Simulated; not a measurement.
Bk4+, 93 electrons, occupied as [Rn] 5f7 (the NIST ground configuration). Calculated with a radial shooting solver on a logarithmic mesh with Libxc functionals: non-relativistic Kohn-Sham, r2SCAN, spin-polarised, spherical densities, point nucleus; open shells are filled with parallel spins first (spin-orbit coupling, left out, can overturn this in heavy ions); meta-GGA in the generalised Kohn-Sham scheme; relativity is left out, which matters for an element this heavy.

Radial electron density D(r) = 4 pi r^2 rho(r):

```
   r/bohr * D(r) (the largest magnitude, 182, reaches the edge; | marks zero)
0.0007001 |*
0.0008085 |*
0.0009412 | *
 0.001096 | *
 0.001276 |  *
 0.001473 |   *
 0.001715 |    *
 0.001997 |      *
 0.002324 |        *
 0.002684 |          *
 0.003125 |            *
 0.003638 |               *
 0.004235 |                   *
 0.004891 |                      *
 0.005694 |                          *
 0.006629 |                              *
 0.007717 |                                 *
 0.008912 |                                   *
  0.01038 |                                     *
  0.01208 |                                     *
  0.01406 |                                    *
  0.01637 |                                   *
  0.01891 |                                   *
  0.02201 |                                   *
  0.02562 |                                     *
  0.02983 |                                          *
  0.03445 |                                               *
   0.0401 |                                                    *
  0.04669 |                                                      *
  0.05435 |                                                     *
  0.06277 |                                                  *
  0.07307 |                                               *
  0.08507 |                                               *
  0.09903 |                                                  *
   0.1144 |                                                     *
   0.1331 |                                                    *
    0.155 |                                             *
   0.1804 |                                      *
   0.2084 |                                   *
   0.2426 |                                      *
   0.2824 |                                        *
   0.3288 |                                    *
   0.3828 |                          *
   0.4421 |                 *
   0.5146 |             *
   0.5991 |             *
   0.6974 |             *
   0.8055 |           *
   0.9377 |       *
    1.092 |     *
    1.271 |   *
    1.468 |  *
    1.709 | *
    1.989 |*
    2.316 |*
    2.674 *
    3.113 *
    3.624 *
    4.219 *
    4.873 *
```

D(r) has 5 maxima, at r = 0.0117, 0.0482, 0.120, 0.280, 0.644 bohr, and minima at 0.0198, 0.0785, 0.207, 0.549 bohr, inside which lie 1.91, 11.37, 31.12, 62.28 electrons.

The calculation behind this took 0.38 s of wall time on one thread (processor not recorded).
